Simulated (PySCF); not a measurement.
HBrOPb (SMILES [OH][Pb][Br]), singlet, at a GFN2-xTB geometry (such geometries of metal compounds can be far from the true shape) (core potentials on Pb); PySCF with BHANDHLYP/def2-SVP.

Starting point, a job that works:

The PySCF input:
```python
from pyscf import gto, scf, dft

mol = gto.M(
    atom='''
Pb   -0.07569842   -0.40476613    0.57410331
Br    0.38160001    1.43756120   -1.12380622
O    -0.76075680   -1.80393439   -0.87792454
H    -1.06267575   -2.69234469   -0.71985774
''',
    basis='def2-svp',
    ecp={'Pb': 'def2-svp'},
    verbose=4,
)

mf = dft.RKS(mol)
mf.xc = 'bhandhlyp'
mf.kernel()
```

It converges to -2842.37388 Eh.

Edit:
```diff
 mf = dft.RKS(mol)
-mf.xc = 'bhandhlyp'
+mf.xc = '0.5*HF + 0.5*B88 + LYP'
 mf.kernel()
```

Problem. What does the program do after this edit?

Solution. The text has no comma between exchange and correlation. The program stops before any SCF cycle: `KeyError: "LibXCFunctional: name 'LYP' not found."`.

Edit:
```diff
 mf = dft.RKS(mol)
-mf.xc = 'bhandhlyp'
+mf.xc = '50*HF + 0.5*B88, LYP'
 mf.kernel()
```

Problem. What happens when this is run?

Solution. Exact exchange was typed in per cent. The run doesn't converge: `SCF not converged.`.

Edit:
```diff
 mf = dft.RKS(mol)
-mf.xc = 'bhandhlyp'
+mf = mf.define_xc_('0.5*HF + 0.5*B88, LYP', xctype='GGA')
 mf.kernel()
```

Problem. Predict the outcome of the edited job.

Solution. The hybrid was given through define_xc_ with an HF term. The run ends without an error, but the exact-exchange term is dropped: -2786.19054 Eh against -2842.37388 Eh for the correct input.
